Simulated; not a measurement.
The numbers below are computed, except where a source is named.
Mt I, configuration [Rn] 5f14 6d6 7s2 6f1 (a chosen configuration; the ground configuration is not known).

Level of theory: Dirac Kohn-Sham, PBE, spin-unpolarised, spherical densities, point nucleus; open shells fill j = l - 1/2 first (a radial shooting solver on a logarithmic mesh with Libxc functionals).

Energy parts (hartree):
| part | energy |
|---|---|
| total | -44067.5371 |
| kinetic | 62243.8740 |
| electron-nucleus | -121454.9370 |
| Hartree | 15810.4958 |
| exchange-correlation | -666.9699 |

Orbitals (lengths in bohr, moments of r in powers of bohr; r(max) is where P^2 peaks):
[
 {"orbital": "1s1/2", "occ.": "2", "eigenvalue (hartree)": "-6576.065", "r(max)": "0.005604", "<r^4>": "7.271e-08", "small-component weight": "1.95e-01"},
 {"orbital": "2s1/2", "occ.": "2", "eigenvalue (hartree)": "-1318.689", "r(max)": "0.03629", "<r^4>": "8.913e-06", "small-component weight": "4.76e-02"},
 {"orbital": "2p1/2", "occ.": "2", "eigenvalue (hartree)": "-1276.116", "r(max)": "0.02420", "<r^4>": "4.789e-06", "small-component weight": "4.77e-02"},
 {"orbital": "2p3/2", "occ.": "4", "eigenvalue (hartree)": "-932.9723", "r(max)": "0.03572", "<r^4>": "0.00001329", "small-component weight": "3.67e-02"},
 {"orbital": "3s1/2", "occ.": "2", "eigenvalue (hartree)": "-350.3385", "r(max)": "0.1042", "<r^4>": "0.0003210", "small-component weight": "1.66e-02"},
 {"orbital": "3p1/2", "occ.": "2", "eigenvalue (hartree)": "-331.4689", "r(max)": "0.09537", "<r^4>": "0.0002637", "small-component weight": "1.66e-02"},
 {"orbital": "3p3/2", "occ.": "4", "eigenvalue (hartree)": "-248.9773", "r(max)": "0.1178", "<r^4>": "0.0005506", "small-component weight": "1.33e-02"},
 {"orbital": "3d3/2", "occ.": "4", "eigenvalue (hartree)": "-222.1279", "r(max)": "0.08924", "<r^4>": "0.0003333", "small-component weight": "1.32e-02"},
 {"orbital": "3d5/2", "occ.": "6", "eigenvalue (hartree)": "-207.6277", "r(max)": "0.09477", "<r^4>": "0.0004028", "small-component weight": "1.25e-02"},
 {"orbital": "4s1/2", "occ.": "2", "eigenvalue (hartree)": "-98.47371", "r(max)": "0.2310", "<r^4>": "0.006083", "small-component weight": "6.42e-03"},
 {"orbital": "4p1/2", "occ.": "2", "eigenvalue (hartree)": "-89.67073", "r(max)": "0.2260", "<r^4>": "0.005960", "small-component weight": "6.30e-03"},
 {"orbital": "4p3/2", "occ.": "4", "eigenvalue (hartree)": "-66.43431", "r(max)": "0.2673", "<r^4>": "0.01126", "small-component weight": "5.04e-03"},
 {"orbital": "4d3/2", "occ.": "4", "eigenvalue (hartree)": "-53.49058", "r(max)": "0.2534", "<r^4>": "0.01079", "small-component weight": "4.81e-03"},
 {"orbital": "4d5/2", "occ.": "6", "eigenvalue (hartree)": "-49.65121", "r(max)": "0.2641", "<r^4>": "0.01260", "small-component weight": "4.55e-03"},
 {"orbital": "4f5/2", "occ.": "6", "eigenvalue (hartree)": "-32.63391", "r(max)": "0.2169", "<r^4>": "0.01060", "small-component weight": "4.19e-03"},
 {"orbital": "4f7/2", "occ.": "8", "eigenvalue (hartree)": "-31.51788", "r(max)": "0.2214", "<r^4>": "0.01140", "small-component weight": "4.08e-03"},
 {"orbital": "5s1/2", "occ.": "2", "eigenvalue (hartree)": "-24.86594", "r(max)": "0.4625", "<r^4>": "0.09080", "small-component weight": "2.38e-03"},
 {"orbital": "5p1/2", "occ.": "2", "eigenvalue (hartree)": "-21.07373", "r(max)": "0.4690", "<r^4>": "0.1014", "small-component weight": "2.26e-03"},
 {"orbital": "5p3/2", "occ.": "4", "eigenvalue (hartree)": "-14.58565", "r(max)": "0.5477", "<r^4>": "0.1921", "small-component weight": "1.75e-03"},
 {"orbital": "5d3/2", "occ.": "4", "eigenvalue (hartree)": "-9.27610", "r(max)": "0.5691", "<r^4>": "0.2640", "small-component weight": "1.51e-03"},
 {"orbital": "5d5/2", "occ.": "6", "eigenvalue (hartree)": "-8.34918", "r(max)": "0.5918", "<r^4>": "0.3128", "small-component weight": "1.41e-03"},
 {"orbital": "5f5/2", "occ.": "6", "eigenvalue (hartree)": "-2.19416", "r(max)": "0.6494", "<r^4>": "0.8314", "small-component weight": "9.67e-04"},
 {"orbital": "5f7/2", "occ.": "8", "eigenvalue (hartree)": "-2.01382", "r(max)": "0.6627", "<r^4>": "0.9283", "small-component weight": "9.26e-04"},
 {"orbital": "6s1/2", "occ.": "2", "eigenvalue (hartree)": "-4.40907", "r(max)": "0.9314", "<r^4>": "1.746", "small-component weight": "6.66e-04"},
 {"orbital": "6p1/2", "occ.": "2", "eigenvalue (hartree)": "-3.12807", "r(max)": "0.9876", "<r^4>": "2.473", "small-component weight": "5.68e-04"},
 {"orbital": "6p3/2", "occ.": "4", "eigenvalue (hartree)": "-1.88998", "r(max)": "1.189", "<r^4>": "5.738", "small-component weight": "3.78e-04"},
 {"orbital": "6d3/2", "occ.": "4", "eigenvalue (hartree)": "-0.53516", "r(max)": "1.474", "<r^4>": "25.06", "small-component weight": "1.97e-04"},
 {"orbital": "6d5/2", "occ.": "2", "eigenvalue (hartree)": "-0.44755", "r(max)": "1.568", "<r^4>": "34.44", "small-component weight": "1.69e-04"},
 {"orbital": "6f5/2", "occ.": "1", "eigenvalue (hartree)": "-0.01589", "r(max)": "16.53", "<r^4>": "141200", "small-component weight": "8.96e-07"},
 {"orbital": "6f7/2", "occ.": "0", "eigenvalue (hartree)": "-0.01589", "r(max)": "16.54", "<r^4>": "141300", "small-component weight": "8.95e-07"},
 {"orbital": "7s1/2", "occ.": "2", "eigenvalue (hartree)": "-0.53548", "r(max)": "2.210", "<r^4>": "77.60", "small-component weight": "1.01e-04"}
]

The highest occupied level is 6f5/2 at -0.432 eV. Summed over all electrons, <r^2> = 393.5 bohr^2, which gives a Langevin (diamagnetic) susceptibility term of -312 x 10^-6 cm^3/mol. The density falls to 0.001 e/bohr^3 at r = 4.24 bohr.

The run behind this took 0.26 s of wall time on one thread (processor not recorded).
